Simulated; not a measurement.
Cost and result up the ladder for Ga(NMe3)F3 (C₃H₉F₃GaN) (17 atoms). Total charge 0; singlet. Geometry: PBE-D4/def2-SVP.

```xyz
17

Ga    1.8147    0.3919   -0.3190
N    -0.1773   -0.0382    0.0312
C    -0.2228   -1.0657    1.0977
C    -0.8291    1.2219    0.4582
C    -0.7461   -0.5444   -1.2397
H    -1.2726   -1.3423    1.3363
H     0.2769   -0.6638    1.9991
H     0.3346   -1.9576    0.7550
H    -0.3234    1.5916    1.3700
H    -0.7045    1.9747   -0.3427
H    -1.9096    1.0592    0.6625
H    -0.6255    0.2334   -2.0171
H    -0.1786   -1.4420   -1.5496
H    -1.8218   -0.7974   -1.1190
F     2.4110   -1.2093   -0.8145
F     2.3111    0.9684    1.2891
F     1.6630    1.6196   -1.5975
```

The program on 4 threads of AMD EPYC on a shared host. Times are rough, and most runs start from the orbitals of an earlier one. ωB97M-V/def2-TZVP serves as the yardstick here, not as an exact answer. Differences are given only for rows in sets of like size (and for xTB, whose basis is part of the method), since another set adds its own error. Binding counts from free atoms at the same level (Ga doublet, N quartet, C triplet, H doublet, F doublet; other spins of the atoms weren't run), without zero-point energy or a counterpoise term.

Correlated methods freeze 16 core orbitals; core or outer-core shells of Ga are correlated, in sets that lack core-valence functions. The rows differ in basis, and correlated rows in double-zeta sets carry the largest basis error.

Correlated methods converge slowly with the basis, most of all in double-zeta sets.

```csv
level,functions,wall time
PBE-D4/def2-SVP,175,8.5 s
PBE0-D4/def2-SVP,175,12 s
PBE-D4/def2-TZVP (with forces),319,21 s
PBE0-D4/def2-TZVP,319,25 s
r2SCAN-D4/def2-TZVP,319,25 s
MP2/def2-TZVP,319,29 s
CAM-B3LYP-D4/def2-TZVP,319,36 s
ωB97M-V/def2-TZVP,319,54 s
CCSD(T)/def2-SVP,175,5 min
```

(1) Estimate what each level gives for the binding energy per atom (eV).

## Answers

(1) 
```csv
level,binding energy per atom (eV),difference from ωB97M-V/def2-TZVP (eV)
PBE-D4/def2-SVP,4.05,–
PBE0-D4/def2-SVP,3.96,–
PBE-D4/def2-TZVP (with forces),4.00,0.07
PBE0-D4/def2-TZVP,3.92,-0.01
r2SCAN-D4/def2-TZVP,3.93,0.00
MP2/def2-TZVP,3.90,-0.03
CAM-B3LYP-D4/def2-TZVP,3.95,0.02
ωB97M-V/def2-TZVP,3.93,0.00
CCSD(T)/def2-SVP,3.77,–
```
